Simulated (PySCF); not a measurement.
Magnetic shielding above rings: a mixed set.

Definitions: NICS(0) = −σiso at the ring centroid; NICS(1) = −σiso and NICS(1)zz = −σzz at ±1 Å along the ring normal z. Level: GIAO PBE0/pcSseg-1 (PySCF, non-relativistic, gas phase) on the GFN2-xTB geometries, one conformer each. Atom numbers follow the mapped SMILES.

**Question.** Order these rings by mean NICS(1)zz, lowest (most negative) first (ppm).
A. ring Si4–C5–C6–C7–C8 in `[CH2:1]=[CH:2][CH2:3][SiH:4]1[CH2:5][CH:6]=[CH:7][CH2:8]1`
B. ring Si5–C6–C7–C8 in `[CH3:1][CH2:2][C:3]#[C:4][SiH:5]1[CH2:6][CH2:7][CH2:8]1`
C. ring C4–C8–N9 in `[CH3:1][CH:2]([CH3:3])[C@@:4]1([CH:5]([F:6])[F:7])[CH2:8][NH:9]1`
D. ring C3–C4–C5–C6–C7–C9 in `[CH:1]#[C:2][c:3]1[cH:4][cH:5][cH:6][c:7]([Cl:8])[c:9]1[CH2:10][CH3:11]`
E. ring C4–C5–C6–O7–C8 in `[OH:1][CH2:2][PH:3][c:4]1[cH:5][cH:6][o:7][cH:8]1`
F. ring C3–C4–C5–C6–C7–C8 in `[SiH3:1][CH2:2][C:3]1=[CH:4][CH2:5][CH2:6][CH:7]=[CH:8]1`
G. ring C4–S5–N6–N7–C8 in `[CH3:1][CH:2]([CH3:3])[c:4]1[s:5][n:6][n:7][c:8]1[C:9]([F:10])([F:11])[F:12]`

**Answer.** G (-29.1), E (-26.9), D (-24.9), C (-22.8), A (-1.8), F (3.0), B (5.4).

```
               SMILES                                                       ring  NICS(0)  NICS(1)  NICS(1)zz  HOMA  rms pucker (Å)  ring atoms with four or more neighbours
 CC(C)c1snnc1C(F)(F)F  5-membered ring with 2 N and S; formal bonds all aromatic    -11.5    -12.7      -29.1     –            0.00                                        0
           OCPc1ccoc1          5-membered ring with O; formal bonds all aromatic    -11.3    -10.3      -26.9  0.48            0.00                                        0
    C#Cc1cccc(Cl)c1CC           6-membered carbocycle; formal bonds all aromatic     -8.8    -10.7      -24.9  0.99            0.00                                        0
CC(C)[C@@]1(C(F)F)CN1            3-membered ring with N; formal bonds all single    -46.4     -7.5      -22.8     –            0.00                                        2
     C=CC[SiH]1CC=CC1   5-membered ring with Si; formal bonds 1 double, 4 single     -1.8     -2.7       -1.8     –            0.00                                        3
    [SiH3]CC1=CCCC=C1     6-membered carbocycle; formal bonds 2 double, 4 single      1.6     -1.4        3.0     –            0.16                                        2
      CCC#C[SiH]1CCC1           4-membered ring with Si; formal bonds all single      2.2     -0.1        5.4     –            0.06                                        4
```

NICS(0) gives another order. The isotropic NICS(1) gives another order. HOMA uses Krygowski's 1993 parameters; it is left out where a ring has a four-coordinate atom, a triple bond, no multiple bond or a kind of bond without parameters. NICS(1) and NICS(1)zz are means over the two faces.

Cost: 7 timed runs behind this (PBE0/pcSseg-1 NMR shielding; inputs of 15 to 20 atoms) needed 23 s to 1.7 min of wall time each (median 38 s), on one thread of various Arm Neoverse processors (where recorded). Some hosts were shared with other jobs.
